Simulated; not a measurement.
The tantalum ion Ta2+, configuration [Xe] 4f14 5d3 (the NIST ground configuration).

All-electron calculation, scalar-relativistic Kohn-Sham, PBE, spin-polarised, spherical densities, finite nucleus; open shells are filled with parallel spins first (spin-orbit coupling, left out, can overturn this in heavy ions); Fermi nuclear charge, rms radius 5.3507 fm. Program: a radial shooting solver on a logarithmic mesh with Libxc functionals.

Energy parts (eV):
| part | energy |
|---|---|
| total | -424537.99 |
| kinetic | 466290.66 |
| electron-nucleus | -1047261.59 |
| Hartree | 164998.08 |
| exchange-correlation | -8565.14 |

Orbitals (lengths in bohr, moments of r in powers of bohr; r(max) is where P^2 peaks):
| orbital | occ. | eigenvalue (eV) | <1/r> | r(max) |
|---|---|---|---|---|
| 1s up | 1 | -67362.16 | 85.40 | 0.01168 |
| 1s down | 1 | -67362.17 | 85.40 | 0.01168 |
| 2s up | 1 | -11586.99 | 19.96 | 0.06686 |
| 2s down | 1 | -11586.87 | 19.96 | 0.06686 |
| 2p up | 3 | -10158.31 | 18.15 | 0.05476 |
| 2p down | 3 | -10158.22 | 18.15 | 0.05476 |
| 3s up | 1 | -2666.270 | 7.387 | 0.1887 |
| 3s down | 1 | -2666.251 | 7.387 | 0.1887 |
| 3p up | 3 | -2241.141 | 6.836 | 0.1865 |
| 3p down | 3 | -2241.117 | 6.836 | 0.1865 |
| 3d up | 5 | -1744.469 | 6.463 | 0.1520 |
| 3d down | 5 | -1744.401 | 6.463 | 0.1520 |
| 4s up | 1 | -555.8778 | 3.134 | 0.4289 |
| 4s down | 1 | -555.7940 | 3.134 | 0.4289 |
| 4p up | 3 | -416.3742 | 2.851 | 0.4495 |
| 4p down | 3 | -416.2987 | 2.851 | 0.4496 |
| 4d up | 5 | -237.6347 | 2.532 | 0.4614 |
| 4d down | 5 | -237.5412 | 2.532 | 0.4615 |
| 4f up | 7 | -40.2229 | 1.998 | 0.4414 |
| 4f down | 7 | -39.9429 | 2.007 | 0.4412 |
| 5s up | 1 | -88.9260 | 1.207 | 0.9905 |
| 5s down | 1 | -87.7074 | 1.216 | 0.9868 |
| 5p up | 3 | -55.5857 | 1.009 | 1.128 |
| 5p down | 3 | -53.8890 | 1.020 | 1.121 |
| 5d up | 3 | -19.1802 | 0.6518 | 1.558 |
| 5d down | 0 | -16.9261 | 0.6536 | 1.537 |
| 6s up | 0 | -19.0782 | 0.4440 | 2.546 |
| 6s down | 0 | -17.0525 | 0.4388 | 2.566 |
| 6p up | 0 | -12.9765 | 0.3522 | 3.191 |

The highest occupied level is 5d up at -19.180 eV. The electron density at the nucleus is 1.395e+06 e/bohr^3 (large components only). For comparison, the ionisation energy in NIST's Atomic Spectra Database is 23 eV (theoretical). In exact Kohn-Sham theory the highest level is minus the ionisation energy, but local and semilocal functionals leave it too shallow, through self-interaction and a potential that decays too fast; potentials with the right tail come closer. The spin density at the nucleus is -13.70 e/bohr^3 (1s -0.03, 2s -0.82, 3s 0.20, 4s 0.88, 5s -13.92). Summed over all electrons, <r^2> = 41.17 bohr^2, which gives a Langevin (diamagnetic) susceptibility term of -32.6 x 10^-6 cm^3/mol. The density falls to 0.001 e/bohr^3 at r = 3.73 bohr. Spin moment in Bohr magnetons: 3.

Cost: the run behind this took 0.3 s of wall time on one thread (processor not recorded).
